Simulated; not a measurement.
Cm+, 95 electrons, occupied as [Hg] 5f8 6p5 7s2 (not the ground configuration).

Calculated with a radial shooting solver on a logarithmic mesh with Libxc functionals: scalar-relativistic Kohn-Sham, BLYP, spin-polarised, spherical densities, finite nucleus; open shells are filled with parallel spins first (spin-orbit coupling, left out, can overturn this in heavy ions); Fermi nuclear charge, rms radius 5.8153 fm.

Energy parts (hartree):
| part | energy |
|---|---|
| total | -31199.8838 |
| kinetic | 37334.5758 |
| electron-nucleus | -79535.0722 |
| Hartree | 11511.7139 |
| exchange-correlation | -511.1013 |

Orbitals (lengths in bohr, moments of r in powers of bohr; <r^-3> diverges for s and p1/2; r(max) is where P^2 peaks; r(90%) holds 90 % of the orbital's charge):
orbital  occ.  eigenvalue (hartree)    r(max)      <r>  r(90%)  <r^-3>
1s up       1             -4730.307  0.007511  0.01280  0.0238       -
1s down     1             -4730.306  0.007511  0.01280  0.0238       -
2s up       1             -899.5153   0.04519  0.05371  0.0841       -
2s down     1             -899.5138   0.04519  0.05371  0.0841       -
2p up       3             -736.2175   0.03909  0.05064  0.0830   57060
2p down     3             -736.2156   0.03909  0.05064  0.0830   57060
3s up       1             -230.4698    0.1282   0.1387   0.204       -
3s down     1             -230.4437    0.1282   0.1387   0.204       -
3p up       3             -185.5808    0.1321   0.1439   0.215   14070
3p down     3             -185.5533    0.1321   0.1439   0.215   14070
3d up       5             -149.0396    0.1082   0.1312   0.203    1502
3d down     5             -149.0178    0.1082   0.1312   0.203    1502
4s up       1             -60.40254    0.2849   0.2989   0.427       -
4s down     1             -60.38460    0.2849   0.2989   0.427       -
4p up       3             -45.75744    0.3065   0.3238   0.467    3785
4p down     3             -45.74219    0.3065   0.3238   0.467    3784
4d up       5             -31.86455    0.3091   0.3351   0.495   371.4
4d down     5             -31.84769    0.3092   0.3351   0.495   371.3
4f up       7             -17.46450    0.2662   0.3276   0.505   84.53
4f down     7             -17.43862    0.2663   0.3275   0.504   84.53
5s up       1             -13.93719    0.5856   0.6141   0.866       -
5s down     1             -13.85414    0.5848   0.6128   0.864       -
5p up       3              -9.32160    0.6529   0.6938   0.986   936.5
5p down     3              -9.21536    0.6517   0.6919   0.983   944.6
5d up       5              -4.69326    0.7329   0.8078    1.17   75.94
5d down     5              -4.56556    0.7307   0.8051    1.17   76.80
5f up       7              -0.52982    0.9265    1.235    1.98   8.296
5f down     1              -0.39724    0.9238    1.283    2.10   8.051
6s up       1              -2.35329     1.235    1.347    1.91       -
6s down     1              -2.21710     1.237    1.357    1.93       -
6p up       3              -1.25300     1.484    1.672    2.41   149.6
6p down     2              -1.14596     1.498    1.709    2.48   140.9
7s up       1              -0.38968     3.046    3.451    4.97       -
7s down     1              -0.37214     3.138    3.555    5.12       -

The highest occupied level is 7s down at -10.127 eV. The density falls to 0.001 e/bohr^3 at r = 4.83 bohr. The spin density at the nucleus is -6.59 e/bohr^3 (1s -1.87, 2s -1.91, 3s -18.53, 4s 18.89, 5s -72.31, 6s 44.79, 7s 24.35). Spin moment in Bohr magnetons: 7.

Time and hardware: the calculation behind this took 0.31 s on one thread (processor not recorded).
